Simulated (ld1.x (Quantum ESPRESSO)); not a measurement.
**Building the RRKJ potential for Co (LDA (PZ), scalar-relativistic).**

ld1.x (Quantum ESPRESSO) 7.5 was run on this input:

```
&input
   title='Co', zed=27., rel=1, dft='PZ', iswitch=3,
   config='[Ar] 3d8 4s1 4p0',
   nld=3, rlderiv=1.15, eminld=-9.0, emaxld=5.0, deld=0.04
 /
 &inputp
   pseudotype=2, tm=.false., lloc=2,
   nlcc=.true., rcore=0.90,
   file_pseudopw='Co.UPF', file_wfcaegen='ae.wfc', file_wfcncgen='nc.wfc', file_beta='beta', file_chi='chi'
 /
3
3S  1  0   2.00   0.00  1.00  1.00  0.0
3P  2  1   6.00   0.00  0.95  0.95  0.0
3D  3  2   8.00   0.00  1.05  1.05  0.0
 &test
   configts(1)='3s2 3p6 3d8 4s1 4p0'
 /
```

Command:

```bash
ld1.x < Co.in > Co.out
```

Resulting log (shortened: banner, matrices, multipoles, cross overlaps and the repeated all-electron block are left out):

```
Program LD1 v.7.5
     --------------------------- All-electron run ----------------------------

     Co
     scalar relativistic calculation

     atomic number is 27.00
     dft =PZ   lsd =0 sic =0 latt =0  beta=0.20 tr2=1.0E-14
     Exchange-correlation= PZ
                           (   1   1   0   0   0   0   0)
     mesh =1193 r(mesh) =  99.89935 a.u. xmin = -7.00 dx = 0.01250
     1 Ry =  13.60569312 eV, c = 137.03599908

     n l     nl                  e(Ry)          e(Ha)          e(eV)
     1 0     1S 1( 2.00)      -556.5338      -278.2669     -7572.0285
     2 0     2S 1( 2.00)       -65.5455       -32.7728      -891.7923
     2 1     2P 1( 6.00)       -56.1686       -28.0843      -764.2127
     3 0     3S 1( 2.00)        -7.1366        -3.5683       -97.0978
     3 1     3P 1( 6.00)        -4.4738        -2.2369       -60.8685
     3 2     3D 1( 8.00)        -0.3307        -0.1654        -4.4994
     4 0     4S 1( 1.00)        -0.3387        -0.1693        -4.6079
     4 1     4P 1( 0.00)        -0.0665        -0.0332        -0.9047

     final scf error:  6.7E-15 reached in  28 iterations

     Etot =   -2781.638337 Ry,   -1390.819168 Ha,  -37846.117589 eV

     Ekin =    2816.254859 Ry,    1408.127430 Ha,   38317.099372 eV
     Encl =   -6677.041077 Ry,   -3338.520539 Ha,  -90845.771865 eV
     Eh   =    1193.361528 Ry,     596.680764 Ha,   16236.510736 eV
     Exc  =    -114.213647 Ry,     -57.106824 Ha,   -1553.955832 eV

     normalization and overlap integrals

     s(1S/1S) =  1.000000  <r> =   0.0563  <r2> =    0.0043  r(max) =   0.0370
     s(2S/2S) =  1.000000  <r> =   0.2560  <r2> =    0.0774  r(max) =   0.2131
     s(2P/2P) =  1.000000  <r> =   0.2252  <r2> =    0.0623  r(max) =   0.1723
     s(3S/3S) =  1.000000  <r> =   0.7785  <r2> =    0.7013  r(max) =   0.6731
     s(3P/3P) =  1.000000  <r> =   0.8233  <r2> =    0.8030  r(max) =   0.6816
     s(3D/3D) =  1.000000  <r> =   1.1850  <r2> =    2.0119  r(max) =   0.6731
     s(4S/4S) =  1.000000  <r> =   3.0652  <r2> =   11.0350  r(max) =   2.4089
     s(4P/4P) =  1.000000  <r> =   4.8804  <r2> =   29.1443  r(max) =   3.5936

     ------------------------ End of All-electron run ------------------------

     --------------------- Generating NC pseudopotential ---------------------

      Generating local pot.: lloc=2, matching radius rcloc =   1.0500

      Computing core charge for nlcc:

       r > 0.91 : true rho core
       r < 0.91 : rho core = a sin(br)/r    a=   0.07  b=   3.27

      Integrated core pseudo-charge :   1.00

      Wfc   3S  rcut= 1.004  Estimated cut-off energy=      128.85 Ry
      This function has    0 nodes for 0 < r <    1.004

      Wfc   3P  rcut= 0.955  Estimated cut-off energy=      195.42 Ry
      This function has    0 nodes for 0 < r <    0.955

     ------------------- End of pseudopotential generation -------------------

     Computing logarithmic derivative in   1.14503
     Computing logarithmic derivative in   1.14503
     Computing the partial wave expansion
     R is outside the sphere for l=    0 j= 0.00
     R is outside the sphere for l=    1 j= 0.00
       no projector for channel:   2

     ---------------------- Testing the pseudopotential ----------------------

     Co
     scalar relativistic calculation

     atomic number is 27.00   valence charge is 17.00
     dft =PZ   lsd =0 sic =0 latt =0  beta=0.20 tr2=1.0E-14
     mesh =1193 r(mesh) =  99.89935 xmin = -7.00 dx = 0.01250

     n l     nl             e AE (Ry)        e PS (Ry)    De AE-PS (Ry)
     1 0     3S   1( 2.00)       -7.13656       -7.13657        0.00001
     2 1     3P   1( 6.00)       -4.47375       -4.47378        0.00003
     3 2     3D   1( 8.00)       -0.33070       -0.33070       -0.00000
     2 0     4S   1( 1.00)       -0.33867       -0.34463        0.00596  !
     3 1     4P   1( 0.00)       -0.06649       -0.06573       -0.00077

     eps = 2.8E-15  iter = 22

     Etot =   -2781.638337 Ry,   -1390.819168 Ha,  -37846.117589 eV
     Etotps =  -290.024348 Ry,    -145.012174 Ha,   -3945.982279 eV

     Ekin =     163.395916 Ry,      81.697958 Ha,    2223.114685 eV
     Encl =    -724.762785 Ry,    -362.381392 Ha,   -9860.900039 eV
     Ehrt =     254.688082 Ry,     127.344041 Ha,    3465.207892 eV
     Ecxc =     -29.710487 Ry,     -14.855243 Ha,    -404.231763 eV
     (Ecc =      -0.262498 Ry,      -0.131249 Ha,      -3.571473 eV)
     Epseu=      46.364925 Ry,      23.182463 Ha,     630.826947 eV

     ---------------------- End of pseudopotential test ----------------------
```

ld1.x takes every shell without a wave as core, so the model core holds the 4s electrons as well and exchange and correlation see them twice. This cancels in the reference configuration, but the file is broken for other ones, and its errors say nothing about a proper core correction.

Generation and configuration tests took about 2.1 s on one core of a shared server CPU.

Transferability test of the new file with ld1.x, input:

```
&input
   title='Co', zed=27., rel=1, dft='PZ', iswitch=2,
   config='[Ar] 3d8 4s1 4p0'
 /
 &test
   file_pseudo='Co.UPF', nconf=10,
   configts(1)='3s2 3p6 3d8 4s1 4p0',
   configts(2)='3s2 3p6 3d7 4s2 4p0',
   configts(3)='3s2 3p6 3d7 4s1 4p0',
   configts(4)='3s2 3p6 3d7 4s0 4p0',
   configts(5)='3s2 3p6 3d5 4s0 4p0',
   configts(6)='3s2 3p5 3d7 4s2 4p0',
   configts(7)='3s2 3p6 3d7 4s0 4p1',
   configts(8)='3s2 3p6 3d7.5 4s1.5 4p0',
   configts(9)='3s2 3p6 3d8 4s1 4p0', lsdts(9)=1,
   configts(10)='3s2 3p6 3d7 4s2 4p0', lsdts(10)=1
 /
```

```bash
ld1.x < Co.test.in > Co.test.out
```

Pseudopotential blocks of its output, shortened (energy terms left out):

```
     ---------------------- Testing the pseudopotential ----------------------

     n l     nl             e AE (Ry)        e PS (Ry)    De AE-PS (Ry)
     1 0     3S   1( 2.00)       -7.13656       -7.13657        0.00001
     2 1     3P   1( 6.00)       -4.47375       -4.47378        0.00003
     3 2     3D   1( 8.00)       -0.33070       -0.33070       -0.00000
     2 0     4S   1( 1.00)       -0.33867       -0.34463        0.00596  !
     3 1     4P   1( 0.00)       -0.06649       -0.06573       -0.00077

     eps = 6.1E-15  iter = 31

     Etot =   -2781.638337 Ry,   -1390.819168 Ha,  -37846.117589 eV
     Etotps =  -290.024348 Ry,    -145.012174 Ha,   -3945.982273 eV

     ---------------------- End of pseudopotential test ----------------------

          ---------------------- Testing the pseudopotential ----------------------

     n l     nl             e AE (Ry)        e PS (Ry)    De AE-PS (Ry)
     1 0     3S   1( 2.00)       -7.48729       -7.47921       -0.00809  !
     2 1     3P   1( 6.00)       -4.81507       -4.80719       -0.00788  !
     3 2     3D   1( 7.00)       -0.62172       -0.61267       -0.00905  !
     2 0     4S   1( 2.00)       -0.41749       -0.41945        0.00195
     3 1     4P   1( 0.00)       -0.10222       -0.09601       -0.00622  !

     eps = 4.1E-15  iter = 18

     Etot =   -2781.547307 Ry,   -1390.773653 Ha,  -37844.879062 eV
     Etotps =  -289.941374 Ry,    -144.970687 Ha,   -3944.853360 eV
     dEtot_ae =       0.091030 Ry
     dEtot_ps =       0.082974 Ry,   Delta E=       0.008057 Ry

     ---------------------- End of pseudopotential test ----------------------

          ---------------------- Testing the pseudopotential ----------------------

     n l     nl             e AE (Ry)        e PS (Ry)    De AE-PS (Ry)
     1 0     3S   1( 2.00)       -8.14148       -8.14780        0.00633  !
     2 1     3P   1( 6.00)       -5.46999       -5.47630        0.00631  !
     3 2     3D   1( 7.00)       -1.27044       -1.27575        0.00531  !
     2 0     4S   1( 1.00)       -0.96136       -0.98356        0.02220  !
     3 1     4P   1( 0.00)       -0.56452       -0.57648        0.01196  !

     eps = 1.3E-15  iter = 17

     Etot =   -2780.864088 Ry,   -1390.432044 Ha,  -37835.583398 eV
     Etotps =  -289.246740 Ry,    -144.623370 Ha,   -3935.402380 eV
     dEtot_ae =       0.774249 Ry
     dEtot_ps =       0.777608 Ry,   Delta E=      -0.003359 Ry

     ---------------------- End of pseudopotential test ----------------------

          ---------------------- Testing the pseudopotential ----------------------

     n l     nl             e AE (Ry)        e PS (Ry)    De AE-PS (Ry)
     1 0     3S   1( 2.00)       -8.89567       -8.92143        0.02576  !
     2 1     3P   1( 6.00)       -6.22460       -6.24986        0.02526  !
     3 2     3D   1( 7.00)       -2.01329       -2.03833        0.02504  !
     2 0     4S   1( 0.00)       -1.55191       -1.61454        0.06264  !
     3 1     4P   1( 0.00)       -1.08071       -1.13820        0.05748  !

     eps = 3.2E-15  iter = 19

     Etot =   -2779.608381 Ry,   -1389.804191 Ha,  -37818.498637 eV
     Etotps =  -287.952052 Ry,    -143.976026 Ha,   -3917.787260 eV
     dEtot_ae =       2.029956 Ry
     dEtot_ps =       2.072295 Ry,   Delta E=      -0.042340 Ry

     ---------------------- End of pseudopotential test ----------------------

          ---------------------- Testing the pseudopotential ----------------------

     n l     nl             e AE (Ry)        e PS (Ry)    De AE-PS (Ry)
     1 0     3S   1( 2.00)      -11.91525      -11.94771        0.03246  !
     2 1     3P   1( 6.00)       -9.20680       -9.23814        0.03134  !
     3 2     3D   1( 5.00)       -4.86914       -4.89294        0.02380  !
     2 0     4S   1( 0.00)       -3.32191       -3.45524        0.13332  !
     3 1     4P   1( 0.00)       -2.66883       -2.75300        0.08417  !

     eps = 1.6E-15  iter = 15

     Etot =   -2772.858274 Ry,   -1386.429137 Ha,  -37726.658754 eV
     Etotps =  -281.150274 Ry,    -140.575137 Ha,   -3825.244350 eV
     dEtot_ae =       8.780062 Ry
     dEtot_ps =       8.874074 Ry,   Delta E=      -0.094011 Ry

     ---------------------- End of pseudopotential test ----------------------

          ---------------------- Testing the pseudopotential ----------------------

     n l     nl             e AE (Ry)        e PS (Ry)    De AE-PS (Ry)
     1 0     3S   1( 2.00)       -8.71222       -8.69784       -0.01438  !
     2 1     3P   1( 5.00)       -6.02528       -6.00956       -0.01572  !
     3 2     3D   1( 7.00)       -1.75472       -1.74347       -0.01125  !
     2 0     4S   1( 2.00)       -1.09561       -1.11087        0.01526  !
     3 1     4P   1( 0.00)       -0.65359       -0.65106       -0.00253

     eps = 3.1E-15  iter = 20

     Etot =   -2776.150943 Ry,   -1388.075472 Ha,  -37771.457796 eV
     Etotps =  -284.554224 Ry,    -142.277112 Ha,   -3871.557451 eV
     dEtot_ae =       5.487394 Ry
     dEtot_ps =       5.470124 Ry,   Delta E=       0.017270 Ry

     ---------------------- End of pseudopotential test ----------------------

          ---------------------- Testing the pseudopotential ----------------------

     n l     nl             e AE (Ry)        e PS (Ry)    De AE-PS (Ry)
     1 0     3S   1( 2.00)       -8.25552       -8.26916        0.01364  !
     2 1     3P   1( 6.00)       -5.58395       -5.59741        0.01346  !
     3 2     3D   1( 7.00)       -1.37958       -1.39163        0.01204  !
     2 0     4S   1( 0.00)       -1.03018       -1.05408        0.02390  !
     3 1     4P   1( 1.00)       -0.62456       -0.63173        0.00717  !

     eps = 5.1E-15  iter = 19

     Etot =   -2780.463349 Ry,   -1390.231675 Ha,  -37830.131070 eV
     Etotps =  -288.832052 Ry,    -144.416026 Ha,   -3929.760267 eV
     dEtot_ae =       1.174987 Ry
     dEtot_ps =       1.192295 Ry,   Delta E=      -0.017308 Ry

     ---------------------- End of pseudopotential test ----------------------

          ---------------------- Testing the pseudopotential ----------------------

     n l     nl             e AE (Ry)        e PS (Ry)    De AE-PS (Ry)
     1 0     3S   1( 2.00)       -7.29772       -7.29419       -0.00353
     2 1     3P   1( 6.00)       -4.63070       -4.62728       -0.00343
     3 2     3D   1( 7.50)       -0.46336       -0.45942       -0.00394
     2 0     4S   1( 1.50)       -0.37595       -0.37977        0.00382
     3 1     4P   1( 0.00)       -0.08331       -0.07988       -0.00342

     eps = 4.4E-15  iter = 21

     Etot =   -2781.619350 Ry,   -1390.809675 Ha,  -37845.859262 eV
     Etotps =  -290.008783 Ry,    -145.004392 Ha,   -3945.770510 eV
     dEtot_ae =       0.018987 Ry
     dEtot_ps =       0.015564 Ry,   Delta E=       0.003422 Ry

     ---------------------- End of pseudopotential test ----------------------

          ---------------------- Testing the pseudopotential ----------------------

     n l     nl             e AE (Ry)        e PS (Ry)    De AE-PS (Ry)
     1 0     3S   1( 1.00)       -7.19210       -7.20514        0.01304  !
     2 1     3P   1( 3.00)       -4.52813       -4.54028        0.01215  !
     3 2     3D   1( 5.00)       -0.38111       -0.38822        0.00711  !
     2 0     4S   1( 1.00)       -0.36731       -0.37031        0.00300
     3 1     4P   1( 0.00)       -0.08188       -0.07865       -0.00324
     1 0     3S   2( 1.00)       -7.04909       -7.03609       -0.01300  !
     2 1     3P   2( 3.00)       -4.38783       -4.37604       -0.01179  !
     3 2     3D   2( 3.00)       -0.25104       -0.24600       -0.00504  !
     2 0     4S   2( 0.00)       -0.28988       -0.30510        0.01522  !
     3 1     4P   2( 0.00)       -0.03922       -0.04604        0.00682  !

     eps = 6.5E-15  iter = 29

     Etot =   -2781.722143 Ry,   -1390.861072 Ha,  -37847.257833 eV
     Etotps =  -290.111664 Ry,    -145.055832 Ha,   -3947.170274 eV
     dEtot_ae =      -0.083806 Ry
     dEtot_ps =      -0.087316 Ry,   Delta E=       0.003510 Ry

     ---------------------- End of pseudopotential test ----------------------

          ---------------------- Testing the pseudopotential ----------------------

     n l     nl             e AE (Ry)        e PS (Ry)    De AE-PS (Ry)
     1 0     3S   1( 1.00)       -7.57995       -7.58656        0.00661  !
     2 1     3P   1( 3.00)       -4.90545       -4.91123        0.00579  !
     3 2     3D   1( 5.00)       -0.70255       -0.70196       -0.00058
     2 0     4S   1( 1.00)       -0.43478       -0.43695        0.00217
     3 1     4P   1( 0.00)       -0.10884       -0.10210       -0.00675  !
     1 0     3S   2( 1.00)       -7.35213       -7.32144       -0.03068  !
     2 1     3P   2( 3.00)       -4.68386       -4.65511       -0.02875  !
     3 2     3D   2( 2.00)       -0.50839       -0.48652       -0.02187  !
     2 0     4S   2( 1.00)       -0.39725       -0.39885        0.00160
     3 1     4P   2( 0.00)       -0.09576       -0.09012       -0.00564  !

     eps = 5.7E-15  iter = 21

     Etot =   -2781.693060 Ry,   -1390.846530 Ha,  -37846.862142 eV
     Etotps =  -290.103263 Ry,    -145.051631 Ha,   -3947.055969 eV
     dEtot_ae =      -0.054724 Ry
     dEtot_ps =      -0.078915 Ry,   Delta E=       0.024192 Ry

     ---------------------- End of pseudopotential test ----------------------
```
